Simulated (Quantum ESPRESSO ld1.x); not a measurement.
Charge is removed step by step from the 7s down level of the curium ion Cm+, starting from [Rn] 5f7 7s(up 1, down 1). Method: scalar-relativistic Kohn-Sham, LDA (Slater exchange, Perdew-Zunger correlation), spin-polarised, spherical densities, point nucleus; open shells are filled with parallel spins first; computed with ld1.x of Quantum ESPRESSO 7.5.

removed (e)  E - E(0) (eV)  eigenvalue (eV)  E minus straight line (eV)
0                    0.000          -10.513                       0.000
0.1                  1.079          -11.082                      -0.257
0.2                  2.216          -11.654                      -0.457
0.3                  3.409          -12.227                      -0.599
0.4                  4.660          -12.802                      -0.685
0.5                  5.968          -13.377                      -0.712
0.6                  7.334          -13.950                      -0.683
0.7                  8.757          -14.521                      -0.596
0.8                 10.237          -15.085                      -0.452
0.9                 11.772          -15.635                      -0.253
1                   13.361          -16.147                       0.000

Removing the whole electron costs 13.361 eV by Delta-SCF, against 10.513 eV from minus the eigenvalue at the starting occupation. Slater's transition state (half an electron removed) gives 13.377 eV. Integrating minus the eigenvalue over the occupation (Janak's theorem) gives 13.367 eV. In this scalar-relativistic scheme the density is built from large components alone, so the theorem holds only approximately. The mean slope of the eigenvalue, de/dn, is 5.63 eV per electron.

Run times: 11 timed runs behind this took 1 to 1.7 s of wall time each (median 1.3 s), on one thread (processor not recorded).
